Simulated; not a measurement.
Reactions of `COCC(F)(F)F`.

Isolated molecules relaxed with PBE0-D4/def2-TZVP; ΔE leaves out vibrations. CBS: MP2 limit from def2 TZ/QZ plus the TZ coupled-cluster correction, frozen cores. This one scheme is used for every species, atoms too. For atomizations the MP2-based limit and the directly extrapolated one differ by several kJ/mol either way, and by 10 to 25 for some Ge, Se and Sn compounds, so smaller differences from it don't rank the levels. DFT in def2-TZVPP. Open shells (•) are unrestricted, without spin–orbit coupling. Spin–orbit coupling would lower the free atoms: a little for C, F, O. Elements past krypton have def2 core potentials. For Sn outer-core shells are correlated without core-valence functions, so the limit isn't a true one: a few kJ/mol of doubt a bond, and 10 to 20 or more in all where bonds break to atoms. Each species was taken in one conformer, which may not be the lowest.

| reaction | ωB97X-V (kcal/mol) | CCSD(T)/CBS(def2) (kcal/mol) |
| --- | --- | --- |
| `COCC(F)(F)F` → `CC(F)OC(F)F` | -9.9 | -10.2 |
| `COCC(F)(F)F` → `COC(F)(F)CF` | -0.6 | -0.8 |
| `COCC(F)(F)F` → `OC(CF)C(F)F` | 1.3 | -0.3 |
| `COCC(F)(F)F` → `COC(F)C(F)F` | 6.4 | 6.2 |
| `COCC(F)(F)F` + `[OH][SnH2][F]` → `[F][SnH2][O]C(F)(F)F` + `COC` | -2.9 | -1.3 |
| `COCC(F)(F)F` → `COCF` + `F[C]F` | 66.9 | 65.6 |
| `COCC(F)(F)F` + H₂ → `COC` + `FC(F)F` | -8.5 | -9.0 |
| `COCC(F)(F)F` + `C=O` → `O=CCC(F)(F)F` + CH₃OH | -14.4 | -15.3 |
| `COCC(F)(F)F` → `OC(F)(CF)CF` | -0.6 | -2.0 |
| `COCC(F)(F)F` → 3 C• + 3 F• + 5 H• + O• | 1142.4 | 1138.1 |

Largest T1 diagnostic: 0.017, for `F[C]F`.

Wall-clock times of runs on species here (2 to 12 atoms): PBE0-D4/def2-TZVPP single point (16 runs), 0.05 to 6.5 s each; PBE0-D4/def2-TZVP vibrational analysis (15 runs), 0.15 s to 3.9 min each. They ran on 2 to 8 threads of various AMD EPYC, Arm Neoverse and Intel Xeon processors (where recorded). Some hosts were shared, so the times are rough. The program was a development build.
